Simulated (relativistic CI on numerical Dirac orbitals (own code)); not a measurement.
# Cm²²⁺: computed level list

Computed by Dirac-Coulomb-Breit CI, KLI orbitals optimised for each configuration, model QED, unscaled Slater integrals (own radial code, finite nucleus).

Configuration list (outside the closed core [Kr] 4d10 4f14): 5s2 5p6 5d6, 5s2 5p6 5d5 5f, 5s2 5p5 5d7, 5s2 5p6 5d5 6s, 5s2 5p4 5d8, 5s2 5p6 5d5 5g, 5s 5p6 5d7, 5s2 5p6 5d5 6p, 5s2 5p6 5d4 6s2, 5s2 5p6 5d4 5f 6s, 5s2 5p6 5d5 6d, 5p6 5d8, 5s2 5p6 5d5 7s, 5s 5p6 5d5 6s2, 5s 5p6 5d6 6s, 5p6 5d7 6s. Levels of other configurations are missing.

The lowest level is 5s2 5p6 5d6 3F_4, with 40 % of that term; Hund's rules for 5s2 5p6 5d6 give 5D with J = 4, of which the calculation keeps J, while another term leads.

| No. | Configuration | Term | J | E (eV) | % | Next component (%) | Lifetime (s) | jj configuration (%) |
| --- | --- | --- | --- | --- | --- | --- | --- | --- |
| 1 | 5s2 5p6 5d6 | 3F | 4 | 0.000 | 40 | 35 5D |  | 5d5/2^2 (96) |
| 2 | 5s2 5p6 5d6 | 3P | 2 | 1.587 | 40 | 20 3D | 4.93e+02 | 5d5/2^2 (96) |
| 3 | 5s2 5p6 5d6 | 3P | 0 | 5.449 | 51 | 30 1S | 1.64e+00 | 5d5/2^2 (89) |
| 4 | 5s2 5p6 5d6 | 5D | 3 | 11.351 | 66 | 22 3F | 4.80e-05 | 5d3/2^3 5d5/2^3 (96) |
| 5 | 5s2 5p6 5d6 | 5D | 4 | 12.085 | 43 | 22 3H | 4.97e-05 | 5d3/2^3 5d5/2^3 (95) |
| 6 | 5s2 5p6 5d6 | 5D | 1 | 12.354 | 50 | 31 3P | 4.43e-05 | 5d3/2^3 5d5/2^3 (96) |
| 7 | 5s2 5p6 5d6 | 3G | 5 | 14.279 | 61 | 39 3H | 2.13e-04 | 5d3/2^3 5d5/2^3 (100) |
| 8 | 5s2 5p6 5d6 | 3H | 6 | 14.595 | 68 | 32 1I | 3.48e-01 | 5d3/2^3 5d5/2^3 (99) |
| 9 | 5s2 5p6 5d6 | 3F | 2 | 15.399 | 48 | 24 1D | 6.97e-05 | 5d3/2^3 5d5/2^3 (95) |
| 10 | 5s2 5p6 5d6 | 3D | 3 | 15.822 | 31 | 27 3G | 9.56e-05 | 5d3/2^3 5d5/2^3 (97) |
| 11 | 5s2 5p6 5d6 | 3P | 0 | 17.816 | 71 | 23 1S | 7.50e-04 | 5d3/2^3 5d5/2^3 (86) |
| 12 | 5s2 5p6 5d6 | 3P | 1 | 18.684 | 61 | 33 3D | 9.46e-05 | 5d3/2^3 5d5/2^3 (96) |
| 13 | 5s2 5p6 5d6 | 3D | 2 | 18.803 | 35 | 21 3F | 2.77e-04 | 5d3/2^3 5d5/2^3 (88) |
| 14 | 5s2 5p6 5d6 | 1G | 4 | 19.116 | 41 | 30 3G | 1.15e-03 | 5d3/2^3 5d5/2^3 (95) |
| 15 | 5s2 5p6 5d6 | 3F | 3 | 19.565 | 55 | 38 1F | 1.50e-04 | 5d3/2^3 5d5/2^3 (99) |
| 16 | 5s2 5p6 5d6 | 5D | 2 | 24.367 | 60 | 29 3P | 2.04e-05 | 5d3/2^2 5d5/2^4 (95) |
| 17 | 5s2 5p6 5d6 | 5D | 0 | 25.042 | 61 | 38 1S | 1.83e-05 | 5d3/2^2 5d5/2^4 (95) |
| 18 | 5s2 5p6 5d6 | 3H | 4 | 26.284 | 42 | 38 3F | 2.42e-05 | 5d3/2^2 5d5/2^4 (98) |
| 19 | 5s2 5p6 5d6 | 5D | 3 | 26.847 | 27 | 26 3D | 2.65e-05 | 5d3/2^2 5d5/2^4 (93) |
| 20 | 5s2 5p6 5d6 | 3H | 5 | 27.491 | 61 | 39 3G | 4.48e-05 | 5d3/2^2 5d5/2^4 (100) |
| 21 | 5s2 5p6 5d6 | 3F | 3 | 28.633 | 42 | 41 3G | 3.95e-05 | 5d3/2^2 5d5/2^4 (98) |
| 22 | 5s2 5p6 5d6 | 1I | 6 | 28.717 | 68 | 32 3H | 6.92e-05 | 5d3/2^2 5d5/2^4 (99) |
| 23 | 5s2 5p6 5d6 | 3D | 1 | 29.077 | 48 | 45 3P | 3.17e-05 | 5d3/2^2 5d5/2^4 (94) |
| 24 | 5s2 5p6 5d6 | 3F | 2 | 30.044 | 34 | 32 3P | 4.11e-05 | 5d3/2^2 5d5/2^4 (95) |
| 25 | 5s2 5p6 5d6 | 1G | 4 | 30.080 | 51 | 29 3G | 4.76e-05 | 5d3/2^2 5d5/2^4 (95) |
| 26 | 5s2 5p6 5d6 | 3F | 2 | 32.639 | 69 | 17 3P | 2.67e-05 | 5d3/2^2 5d5/2^4 (97) |
| 27 | 5s2 5p6 5d6 | 3F | 4 | 33.918 | 61 | 32 1G | 3.98e-05 | 5d3/2^2 5d5/2^4 (97) |
| 28 | 5s2 5p6 5d6 | 1D | 2 | 37.898 | 80 | 8 3P | 4.08e-05 | 5d3/2^2 5d5/2^4 (95) |
| 29 | 5s2 5p6 5d6 | 3P | 1 | 39.002 | 63 | 37 5D | 1.12e-05 | 5d3/2 5d5/2^5 (98) |
| 30 | 5s2 5p6 5d6 | 1S | 0 | 41.625 | 78 | 19 3P | 2.78e-05 | 5d3/2^2 5d5/2^4 (90) |
| 31 | 5s2 5p6 5d6 | 1G | 4 | 42.566 | 41 | 21 3F | 1.62e-05 | 5d3/2 5d5/2^5 (96) |
| 32 | 5s2 5p6 5d6 | 3P | 2 | 43.587 | 34 | 26 1D | 1.70e-05 | 5d3/2 5d5/2^5 (95) |
| 33 | 5s2 5p6 5d6 | 3F | 3 | 44.117 | 39 | 26 1F | 1.85e-05 | 5d3/2 5d5/2^5 (96) |
| 34 | 5s2 5p6 5d6 | 3P | 0 | 55.464 | 58 | 30 1S | 8.46e-06 | 5d5/2^6 (94) |
| 35 | 5s2 5p5 5d7 | 5G° | 6 | 121.390 | 69 | 26 3H° | 3.16e-10 | 5p3/2^3 5d5/2^3 (91) |
| 36 | 5s2 5p5 5d7 | 3G° | 5 | 123.093 | 40 | 36 5F° | 1.09e-10 | 5p3/2^3 5d5/2^3 (89) |
| 37 | 5s2 5p5 5d7 | 3D° | 3 | 123.410 | 51 | 14 3F° | 1.35e-10 | 5p3/2^3 5d5/2^3 (89) |
| 38 | 5s2 5p5 5d7 | 3P° | 0 | 123.636 | 56 | 34 1S° | 2.54e-10 | 5p3/2^3 5d5/2^3 (95) |
| 39 | 5s2 5p5 5d7 | 3P° | 2 | 125.800 | 28 | 21 3D° | 4.31e-11 | 5p3/2^3 5d5/2^3 (77) |
| 40 | 5s2 5p5 5d7 | 3F° | 4 | 126.156 | 31 | 23 5D° | 5.69e-11 | 5p3/2^3 5d5/2^3 (69) |
| 41 | 5s2 5p5 5d7 | 3F° | 4 | 128.474 | 41 | 21 5D° | 1.29e-10 | 5p3/2^3 5d5/2^3 (73) |
| 42 | 5s2 5p6 5d5 6s | 5P | 3 | 128.524 | 30 | 22 3D | 8.43e-08 | 5d5/2 6s (90) |
| 43 | 5s2 5p5 5d7 | 3P° | 2 | 128.569 | 34 | 26 1D° | 1.40e-10 | 5p3/2^3 5d5/2^3 (88) |
| 44 | 5s2 5p5 5d7 | 3D° | 3 | 128.610 | 19 | 14 5P° | 2.47e-11 | 5p3/2^3 5d5/2^3 (45) |
| 45 | 5s2 5p5 5d7 | 3P° | 1 | 129.255 | 20 | 13 5s2 5p6 5d5 5f 3P° | 3.73e-11 | 5p3/2^3 5d5/2^3 (42) |

Energies count from the lowest computed level; ° marks odd parity; lifetimes are radiative, by E1, M1, E2, M2 decay to levels of this space only. Filled j subshells are mostly left out of the jj labels.

The mean weight of the leading LS term, summed over parents, in these 45 levels is 49 %, and that of the leading jj configuration (from the same eigenvectors) 91 %, so jj coupling describes them better and the LS labels are nominal.

At this charge energies of transitions that change n are usually good to better than 1 %, and those within a shell (Δn = 0) to a few per cent. Terms inside the open d or f shell come out 10 to 20 % too wide with unscaled integrals.

LS names give the leading component of a level, which can be under half, so a name can repeat, a term be missing and a line seem to break the LS rules.

The calculation behind this took 2.8 s of wall time on one thread (processor not recorded).
